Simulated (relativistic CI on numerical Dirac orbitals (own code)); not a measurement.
**Calculated levels, Lv III**

These numbers are calculated, not measured: Dirac-Coulomb-Breit CI, orbitals from a KLI potential per configuration, a model potential for QED, valence Slater integrals scaled by 0.85, P86 correlation energy added to each configuration (own radial code, finite nucleus).

Configurations in the expansion (outside the closed core [Rn] 5f14 6d10): 7s2 7p2, 7s2 7p 7d, 7s2 7p 8s, 7s 7p3, 7s2 7p 7f, 7s2 7d2, 7s2 7p 8p, 7s2 6f2, 7s2 7p 9s, 7s2 7p 6f, 7p4, 7s2 7p 8d, 7s2 7p 9p, 7s 7p2 7d, 7s2 7f2, 7s2 7p 10s, 7s2 7p 9d, 7s2 7p 10p, 7s2 5g2, 7s2 7p 8f, 7s2 7p 5g, 7s2 8s2, 7s2 6f 7d, 7s 7p2 7f, 7s2 7d 8s, 7s2 5g 6f, 7s2 7d 7f, 7s 7p2 8s, 7s2 8s 8p, 7s2 5g 7d, 7s 7p 8s2. Levels of other configurations are missing.

The lowest level is 7s2 7p2 3P_0, with 71 % of that term; Hund's rules for 7s2 7p2 give 3P with J = 0, in agreement.

```
No.  Configuration  Term  J   E (eV)    %  Lifetime (s)  jj configuration (%)
  1        7s2 7p2    3P  0   0.0000   71                        7p1/2^2 (99)
  2        7s2 7p2    3P  1   7.7147   99      4.10e-04      7p1/2 7p3/2 (99)
  3        7s2 7p2    1D  2   8.1906   62      1.17e-03      7p1/2 7p3/2 (99)
  4      7s2 7p 8s   3P°  0  15.4394  100      6.44e-10        7p1/2 8s (100)
  5      7s2 7p 8s   3P°  1  15.4922   67      4.20e-10         7p1/2 8s (99)
  6        7s2 7p2    3P  2  16.6674   61                        7p3/2^2 (97)
  7      7s2 7p 7d   3F°  2  17.4751   61      2.87e-09      7p1/2 7d3/2 (91)
  8      7s2 7p 7d   3D°  2  17.7410   33      7.10e-10      7p1/2 7d5/2 (76)
  9        7s2 7p2    1S  0  17.8956   67      2.05e-07          7p3/2^2 (93)
 10      7s2 7p 7d   3D°  1  17.9018   51      1.77e-10      7p1/2 7d3/2 (96)
 11      7s2 7p 8p    3D  1  18.0666   73      7.57e-09      7p1/2 8p1/2 (99)
 12      7s2 7p 7d   3F°  3  18.1737   49      3.88e-10      7p1/2 7d5/2 (99)
 13      7s2 7p 8p    3P  0  18.5447   65      5.90e-09      7p1/2 8p1/2 (94)
 14         7s 7p3   5S°  2  19.9181   35      2.89e-10         7s 7p3/2 (75)
 15      7s2 7p 8p    3P  1  19.9186   50      1.72e-09     7p1/2 8p3/2 (100)
 16      7s2 7p 8p    3D  2  19.9732   52      1.79e-09      7p1/2 8p3/2 (99)
 17      7s2 7p 6f    3G  3  21.1600   69      2.84e-09      7p1/2 6f5/2 (98)
 18      7s2 7p 6f    3D  3  21.2422   49      3.58e-09      7p1/2 6f7/2 (97)
 19         7s 7p3   3D°  1  21.2846   37      6.39e-11         7s 7p3/2 (87)
 20      7s2 7p 6f    3G  4  21.3687   44      3.68e-09      7p1/2 6f7/2 (99)
 21      7s2 7p 6f    3F  2  21.4979   46      2.70e-09      7p1/2 6f5/2 (96)
 22      7s2 7p 9s   3P°  0  22.1497  100      1.12e-09        7p1/2 9s (100)
 23      7s2 7p 9s   3P°  1  22.1927   65      9.66e-10         7p1/2 9s (97)
 24      7s2 7p 8d   3F°  2  23.0409   75      2.04e-09     7p1/2 8d3/2 (100)
 25      7s2 7p 8d   3F°  3  23.2856   45      1.00e-09      7p1/2 8d5/2 (99)
 26      7s2 7p 9p    3D  1  23.2940   73                   7p1/2 9p1/2 (100)
 27      7s2 7p 8d   3D°  1  23.2970   48      1.23e-10      7p1/2 8d3/2 (94)
 28      7s2 7p 8d   3P°  2  23.3288   46      5.59e-10      7p1/2 8d5/2 (96)
 29      7s2 7p 9p    3P  0  23.4834   67      1.46e-08      7p1/2 9p1/2 (99)
 30      7s2 7p 9p    3P  1  24.0612   50      3.06e-09      7p1/2 9p3/2 (99)
 31      7s2 7p 9p    3D  2  24.0868   49      3.14e-09      7p1/2 9p3/2 (97)
```

Energies count from the lowest computed level; ° marks odd parity; lifetimes are radiative, by E1, M1, E2, M2, E3 decay to levels of this space only; some are left blank where a channel outside the calculation adds to the decay or the decay crosses a small, uncertain gap. Filled j subshells are mostly left out of the jj labels.

The mean weight of the leading LS term, summed over parents, in these 31 levels is 60 %, and that of the leading jj configuration (from the same eigenvectors) 96 %, so jj coupling describes them better and the LS labels are nominal.

For a near-neutral ion this model can misplace configurations by up to about 10,000 cm⁻¹ (more where the count of f electrons changes) and terms by 10 to 25 % of their spread. Rates follow the energies as ν³ (E1, M1) or ν⁵ (E2), so they and the lifetimes can be off by large factors. The fine structure of a lone outer electron comes out too small, for d and f at times inverted, and misplaced configurations move strength between like terms.

LS names give the leading component of a level, which can be under half, so a name can repeat, a term be missing and a line seem to break the LS rules.

A run of the calculation behind this took 5.6 s (wall time) on one thread of Arm Neoverse V2. The host was shared with other jobs.
